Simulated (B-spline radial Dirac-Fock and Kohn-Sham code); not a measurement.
**Scattering functions of Lr²⁴⁺**

System: the Lr²⁴⁺ ion, configuration [Xe] 4f14 5d10 5f1.

Model: Dirac-Fock densities. Program: a B-spline atomic structure program. f₀ is the Fourier transform of the spherical electron density, S the Waller-Hartree incoherent function, and s = sin θ/λ. The electron scattering factor follows from the Mott-Bethe formula f_e = 0.023934 Å⁻¹·(Z − f₀)/s².

```csv
s (Å⁻¹),f₀,S,f_e (Å)
0,79.000,0.000,–
0.05,78.787,0.172,231.806
0.1,78.155,0.678,59.465
0.15,77.123,1.488,27.527
0.2,75.722,2.554,16.322
0.25,73.995,3.821,11.107
0.3,71.990,5.231,8.247
0.35,69.761,6.731,6.494
0.4,67.365,8.274,5.331
0.45,64.857,9.826,4.508
0.5,62.291,11.365,3.897
0.6,57.171,14.358,3.047
0.7,52.312,17.233,2.476
0.8,47.904,20.011,2.060
0.9,44.025,22.703,1.743
1,40.666,25.294,1.492
1.1,37.765,27.755,1.290
1.2,35.236,30.058,1.126
1.4,30.961,34.140,0.880
1.6,27.346,37.572,0.707
1.8,24.187,40.518,0.582
2,21.458,43.145,0.488
2.5,16.593,48.891,0.331
3,13.930,53.786,0.237
3.5,12.240,57.811,0.177
4,10.771,60.953,0.138
5,8.086,65.310,0.091
6,6.233,68.256,0.064
```

f₀ starts at the number of electrons, 79, and has fallen to half at s ≈ 1.04 Å⁻¹. The sum of ⟨r²⟩ over the electrons is 11.59 bohr². For an ion f_e diverges as s goes to zero, because of the net charge.

Values without a named source are computed, but for edge energies of neutral atoms, which are taken from tables.
